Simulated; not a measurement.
```yaml
crystal:
  periodic: [false, false, false]
  atoms:
    - {symbol: C, position_ang: [2.282487, -0.238035, 1.553961]}
    - {symbol: C, position_ang: [1.588778, 0.987509, 0.977348]}
    - {symbol: N, position_ang: [0.146654, 0.894968, 0.901481]}
    - {symbol: C, position_ang: [-0.557274, 0.961429, 2.156610]}
    - {symbol: Ge, position_ang: [-0.719752, 0.286291, -0.567749]}
    - {symbol: C, position_ang: [-2.182727, 1.388469, -1.180726]}
    - {symbol: O, position_ang: [-1.475946, -1.309243, -0.318227]}
    - {symbol: C, position_ang: [-0.705777, -2.368979, 0.192696]}
    - {symbol: O, position_ang: [0.589916, 0.113740, -1.755864]}
    - {symbol: C, position_ang: [0.280740, -0.373113, -3.039476]}
    - {symbol: H, position_ang: [2.116806, -1.108889, 0.915573]}
    - {symbol: H, position_ang: [3.360617, -0.070346, 1.623918]}
    - {symbol: H, position_ang: [1.920089, -0.475258, 2.557226]}
    - {symbol: H, position_ang: [1.975433, 1.177448, -0.025801]}
    - {symbol: H, position_ang: [1.840883, 1.868310, 1.585560]}
    - {symbol: H, position_ang: [-1.638053, 0.982513, 1.991890]}
    - {symbol: H, position_ang: [-0.353573, 0.111481, 2.823414]}
    - {symbol: H, position_ang: [-0.292174, 1.878299, 2.699879]}
    - {symbol: H, position_ang: [-1.800560, 2.336235, -1.560121]}
    - {symbol: H, position_ang: [-2.866472, 1.588157, -0.354881]}
    - {symbol: H, position_ang: [-2.732551, 0.872901, -1.968245]}
    - {symbol: H, position_ang: [0.137490, -2.620792, -0.462825]}
    - {symbol: H, position_ang: [-0.304025, -2.144711, 1.188661]}
    - {symbol: H, position_ang: [-1.348368, -3.249262, 0.274617]}
    - {symbol: H, position_ang: [-0.325405, 0.338508, -3.614974]}
    - {symbol: H, position_ang: [-0.257254, -1.328335, -3.002179]}
    - {symbol: H, position_ang: [1.218319, -0.529694, -3.578269]}
basis:
  gaussian: {orbitals: def2-mTZVP}
total_charge: -2
hamiltonian: {xc: {name: rPW86-PBE}, dispersion: d4}
scf: {lower_state_search: light}
output: {forces: true}
```

```sh
$ dft run in.yaml --threads 4 --pin off --events-out ev --progress --plain --max-ram 41984MiB --backend cpu
```

It prints (some lines left out):

```
Functional definition: rPW86-PBE
2637 factors; their error is unknown
mean field evaluation 1: about -68622.1122 eV, gradient 1.1e2 eV
mean field evaluation 2: about -68577.7999 eV, gradient 1.7e2 eV
mean field evaluation 4: about -68644.0176 eV, gradient 3.1e1 eV
mean field evaluation 8: about -68647.7280 eV, gradient 2.5e0 eV
mean field evaluation 16: about -68647.5921 eV, gradient 2.5e-1 eV
mean field -68647.59240818 eV, -2522.7524899914 hartree, gradient 8.3e-5 eV, S^2 0.000000; 4 other end points of the search recorded, 0 dependent functions left out
reference -68647.59257996 eV, -2522.7524963041 hartree; 55, 55 occupied and 213, 213 virtual orbitals, 2637 factors
Total energy: -68648.54505089 eV, -2522.7874989651 hartree
Atom 0 at     2.282487    -0.238035     1.553961 Å, force    -0.190842    -0.125089    -0.097885 eV/Å
Atom 1 at     1.588778     0.987509     0.977348 Å, force    -0.097177    -0.122072     0.065298 eV/Å
Atom 2 at     0.146654     0.894968     0.901481 Å, force     0.472812     0.543012     0.524196 eV/Å
Atom 3 at    -0.557274     0.961429     2.156610 Å, force     0.108863     0.068806    -0.019494 eV/Å
Atom 4 at    -0.719752     0.286291    -0.567749 Å, force    -0.590438     0.550195    -0.268917 eV/Å
Atom 5 at    -2.182727     1.388469    -1.180726 Å, force    -0.216011     0.100568    -0.105984 eV/Å
Atom 6 at    -1.475946    -1.309243    -0.318227 Å, force    -1.141279    -0.844632     0.077260 eV/Å
Atom 7 at    -0.705777    -2.368979     0.192696 Å, force     0.089248    -0.164065     0.167154 eV/Å
Atom 8 at     0.589916     0.113740    -1.755864 Å, force     1.426701     0.230821    -0.230687 eV/Å
Atom 9 at     0.280740    -0.373113    -3.039476 Å, force    -0.040621    -0.101347    -0.162761 eV/Å
Atom 10 at     2.116806    -1.108889     0.915573 Å, force     0.038136    -0.211729    -0.121664 eV/Å
Atom 11 at     3.360617    -0.070346     1.623918 Å, force     0.794555     0.147782     0.004913 eV/Å
Atom 12 at     1.920089    -0.475258     2.557226 Å, force    -0.072667    -0.109438     0.407730 eV/Å
Atom 13 at     1.975433     1.177448    -0.025801 Å, force     0.218213     0.066515    -0.348154 eV/Å
Atom 14 at     1.840883     1.868310     1.585560 Å, force     0.178802     0.260454     0.146422 eV/Å
Atom 15 at    -1.638053     0.982513     1.991890 Å, force    -0.666477     0.022204    -0.111562 eV/Å
Atom 16 at    -0.353573     0.111481     2.823414 Å, force     0.044993    -0.386332     0.446895 eV/Å
Atom 17 at    -0.292174     1.878299     2.699879 Å, force     0.091304     0.360791     0.270060 eV/Å
Atom 18 at    -1.800560     2.336235    -1.560121 Å, force     0.139288     0.474519    -0.231201 eV/Å
Atom 19 at    -2.866472     1.588157    -0.354881 Å, force    -0.547046     0.234460     0.639464 eV/Å
Atom 20 at    -2.732551     0.872901    -1.968245 Å, force    -0.273807    -0.177552    -0.513162 eV/Å
Atom 21 at     0.137490    -2.620792    -0.462825 Å, force     0.389930    -0.210577    -0.292786 eV/Å
Atom 22 at    -0.304025    -2.144711     1.188661 Å, force     0.142945     0.005810     0.414903 eV/Å
Atom 23 at    -1.348368    -3.249262     0.274617 Å, force    -0.276674    -0.419926     0.019095 eV/Å
Atom 24 at    -0.325405     0.338508    -3.614974 Å, force    -0.365386     0.338628    -0.341370 eV/Å
Atom 25 at    -0.257254    -1.328335    -3.002179 Å, force    -0.244436    -0.406051    -0.110712 eV/Å
Atom 26 at     1.218319    -0.529694    -3.578269 Å, force     0.587072    -0.125753    -0.227051 eV/Å
Dipole moment:     0.044610    -0.105349    -0.033110 e Å
```

(1) Something in this input is off. What?

Results:

(1) The charge is far from anything that the molecule holds. The calculation finished and met its thresholds. The result belongs to that input, not to the molecule as meant.
